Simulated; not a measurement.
Stepwise reaction of `O=C1O[Si]1(F)F` with hydrogen, as a gas-phase model of exchange steps in deposition or etching. ΔE in kJ/mol; ΔG adds harmonic PBE0-D4 terms to CCSD(T)/CBS, at 1 bar.

Calculated with an electronic-structure code (gas phase, PBE0-D4/def2-TZVP geometries, no zero-point term in ΔE). CCSD(T)/CBS adds triple-zeta CCSD(T) − MP2 to the extrapolated MP2 energy (def2 sets, frozen cores). This one scheme is used for every species. DFT in def2-TZVPP. B3LYP here is the variant with VWN-RPA as its local correlation; programs differ in this.

```csv
step,reaction,PBE-D4,B3LYP-D4,ωB97M-V,CCSD(T)/CBS,ΔG(600 K)
1,`O=C1O[Si]1(F)F` + H₂ → `O=C1O[SiH]1F` + H–F,115.7,122.8,123.4,119.8,117.2
```

Task: Give the row of step 2, `O=C1O[SiH]1F` + H₂ → `O=C1O[SiH2]1` + H–F. (Estimate.)

Result: Computed: 
| step | reaction | PBE-D4 | B3LYP-D4 | ωB97M-V | CCSD(T)/CBS | ΔG(600 K) |
| --- | --- | --- | --- | --- | --- | --- |
| 2 | `O=C1O[SiH]1F` + H₂ → `O=C1O[SiH2]1` + H–F | 116.6 | 124.6 | 125.8 | 121.1 | 118.5 |

Task: By hand: ΔE of the 2 steps together at CCSD(T)/CBS.

Result: (119.8) + (121.1) = 240.9 kJ/mol, or 120.4 kJ/mol a step.

In ΔE the steps differ by no more than 1.3 kJ/mol. All are uphill at CCSD(T)/CBS. ΔG lies between 117.2 and 118.5 kJ/mol a step. PBE-D4 differs from CCSD(T)/CBS by -4.5 to -4.1 kJ/mol a step. Isolated molecules leave out the surface, adducts and barriers. Largest T1 diagnostic: 0.019.

Wall-clock times of runs on species here (2 to 6 atoms): PBE-D4/def2-TZVPP single point (5 runs), 0.1 to 2.7 s each; B3LYP-D4/def2-TZVPP single point (5 runs), 0.1 to 4.5 s each; PBE0-D4/def2-TZVP relaxation (5 runs), 0.15 to 42 s each; PBE0-D4/def2-TZVP vibrational analysis (5 runs), 0.15 s to 2 min each. They ran on 2 threads of Arm Neoverse V1 (where recorded). Some hosts were shared, and the program was a development build.
